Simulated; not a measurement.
Species: Cm I. Configuration: [Rn] 5f7 6d1 7s2 (the NIST ground configuration). Method: scalar-relativistic Kohn-Sham, PBE, spin-polarised, spherical densities, finite nucleus; open shells are filled with parallel spins first (spin-orbit coupling, left out, can overturn this in heavy ions); Fermi nuclear charge, rms radius 5.8153 fm; hard spherical wall at 3 bohr; computed with a radial shooting solver on a logarithmic mesh with Libxc functionals. Some entries of the table are withheld. Estimate them.

orbital,occ.,eigenvalue (eV),<1/r> (bohr^-1),<r^2> (bohr^2)
1s down,1,-128674.5,132.6,0.0002317
1s up,1,-128674.5,132.6,0.0002317
2s up,1,-24442.41,31.29,0.003441
2s down,1,-24442.35,31.29,0.003441
2p up,3,-19998.60,25.51,0.003149
2p down,3,-19998.55,25.51,0.003149
3s up,1,-6239.640,11.49,0.02205
3s down,1,-6238.834,11.49,0.02205
3p up,3,-5018.040,9.879,0.02405
3p down,3,-5017.190,9.880,0.02404
3d up,5,-4023.692,9.117,0.02010
3d down,5,-4023.011,9.118,0.02010
4s up,1,-1612.752,5.029,0.1008
4s down,1,-1612.215,5.028,0.1008
4p up,3,-1214.213,4.376,0.1190
4p down,3,-1213.768,4.375,0.1190
4d up,5,-836.1368,3.951,0.1292
4d down,5,-835.6399,3.951,0.1291
4f up,7,-444.3401,3.612,0.1252
4f down,7,-443.5523,3.612,0.1250
5s up,1,-349.1649,2.295,0.4224
5s down,1,-346.5576,2.303,0.4202
5p up,3,-223.9100,1.965,0.5418
5p down,3,-220.5326,1.974,0.5383
5d up,5,-98.3143,1.638,0.7471
5d down,5,-94.2481,1.646,0.7422
6s up,1,-36.5500,0.9701,2.029
6s down,1,-32.4040,0.9612,2.058
6p up,3,-6.6691,0.8006,2.737
6p down,3,-3.1894,0.7902,2.783
5f up,7,14.1002,1.092,1.643
5f down,0,18.3871,1.084,1.682
6d up,1,25.2315,0.6909,3.515
6d down,0,27.9768,0.6828,3.559
7s up,1,41.9273,0.7341,(1)
7s down,1,44.4149,0.7357,(2)
6f up,0,65.3889,(3),(4)
7p up,0,67.2764,0.7716,3.885
6f down,0,67.8644,(5),(6)
7p down,0,69.8975,0.7742,3.870
7d up,0,104.6620,0.8153,3.703
7d down,0,107.3885,0.8160,3.688

Answer. 
(1) 7s up <r^2> (bohr^2): 3.978
(2) 7s down <r^2> (bohr^2): 3.980
(3) 6f up <1/r> (bohr^-1): 0.7834
(4) 6f up <r^2> (bohr^2): 3.733
(5) 6f down <1/r> (bohr^-1): 0.7910
(6) 6f down <r^2> (bohr^2): 3.724

Run time: the run behind this took 0.34 s of wall time on one thread (processor not recorded).
